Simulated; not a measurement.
A set of 12 reactions (isomerisation), with CCSD(T)/CBS values in kJ/mol:

| reaction | ΔE |
| --- | --- |
| `C[SiH]([AlH2])N[SiH3]` → `[CH3][AlH][N]([SiH3])[SiH3]` | -103.6 |
| `C[SiH](C)[SiH2]Cl` → `C[SiH2]C[SiH2]Cl` | -13.0 |
| `CC[Se]C=N` → `C=CC(N)[SeH]` | 26.7 |
| `C=C(F)C(C)O` → `FC1CCOC1` | -24.4 |
| `C=C(O)NC` → `CNC(C)=O` | -99.0 |
| `[CH3][SnH2][N]=C=O` → `NC#[C][SnH2][OH]` | 187.0 |
| `[CH3][GaH][O]CO` → `CO[CH2][GaH][OH]` | 63.9 |
| `N[SiH2]C=O` → `C1N[SiH2]O1` | -54.9 |
| `C=C(F)C(C)O` → `C=CCOCF` | 37.9 |
| `F[Si]1([GeH3])CO1` → `[OH][Ge]1([F])[CH2][SiH2]1` | 64.9 |
| `BCC[SiH2]C` → `CB(C)C[SiH3]` | -91.5 |
| `BC(C)=O` → `CBC=O` | -10.2 |

Program: an electronic-structure code. Geometries: PBE0-D4/def2-TZVP. ΔE: electronic, gas phase. CBS: MP2 limit from def2 TZ/QZ plus the TZ coupled-cluster correction, frozen cores. Functionals use def2-TZVPP. B3LYP here is the variant with VWN-RPA as its local correlation; programs differ in this. def2 core potentials past Kr. For Ga, Ge, Se, Sn outer-core shells are correlated without core-valence functions, which leaves a few kJ/mol of doubt a bond. Scalar relativity is left out up to krypton. One conformer a species, not always the lowest. Close contacts that the SMILES don't draw, and that count in the energies: H···Al 2.00 Å in `C[SiH]([AlH2])N[SiH3]`; O···Ga 2.20 Å in `[CH3][GaH][O]CO`; O···B 1.75 Å in `BC(C)=O`.

Give the mean, mean absolute and largest difference (level minus CCSD(T)/CBS, kJ/mol) for: PBE-D4, PBE0-D4, B3LYP-D4, ωB97X-V, B2PLYP, PBE0, HF/def2-TZVPP, MP2/def2-TZVPP, SCS-MP2/def2-TZVPP, CCSD/def2-TZVPP, CCSD(T)/def2-TZVPP, HF/def2-QZVPP, MP2/def2-QZVPP, MP2/CBS(def2). (Best estimate.)

The program gave:
| level | mean | mean absolute | largest |
| --- | --- | --- | --- |
| PBE-D4 | 6.7 | 10.5 | 25.1 |
| PBE0-D4 | 3.5 | 7.7 | 21.2 |
| B3LYP-D4 | 3.2 | 7.0 | 19.4 |
| ωB97X-V | 1.2 | 6.0 | 20.5 |
| B2PLYP | 1.5 | 5.0 | 16.4 |
| PBE0 | 3.3 | 7.4 | 20.6 |
| HF/def2-TZVPP | -2.9 | 10.6 | -23.9 |
| MP2/def2-TZVPP | -0.8 | 6.2 | 11.9 |
| SCS-MP2/def2-TZVPP | -1.0 | 5.2 | 12.2 |
| CCSD/def2-TZVPP | -0.5 | 2.9 | 6.8 |
| CCSD(T)/def2-TZVPP | 0.8 | 2.7 | 9.5 |
| HF/def2-QZVPP | -3.3 | 10.7 | -23.8 |
| MP2/def2-QZVPP | -1.4 | 4.8 | -10.4 |
| MP2/CBS(def2) | -1.6 | 3.9 | -9.2 |

The largest T1 diagnostic in the set is 0.017, for `BC(C)=O` (customary mark 0.02).

CCSD(T)/CBS is a level of theory with its own doubt, and the functionals carry their triple-zeta basis error, so these figures describe this set and don't rank the functionals.

Wall-clock times of runs on species here (9 to 16 atoms): PBE-D4/def2-TZVPP single point (23 runs), 1.2 to 5.5 s each on 2 to 4 threads, plus one NVIDIA H100 GPU for 4 of the runs; B3LYP-D4/def2-TZVPP single point (23 runs), 2.3 to 9 s each on 2 to 4 threads, plus one NVIDIA H100 GPU for 4 of the runs; PBE0-D4/def2-TZVP relaxation (23 runs), 13 s to 2.2 min each on 2 to 4 threads, plus one NVIDIA H100 GPU for 5 of the runs; PBE0-D4/def2-TZVP vibrational analysis (9 runs), 53 s to 5.1 min each on 2 to 4 threads, plus one NVIDIA H100 GPU for one of the runs. They ran on various AMD EPYC, Arm Neoverse and Intel Xeon processors. The hosts and some GPUs were shared, so the times are rough. The program was a development build.
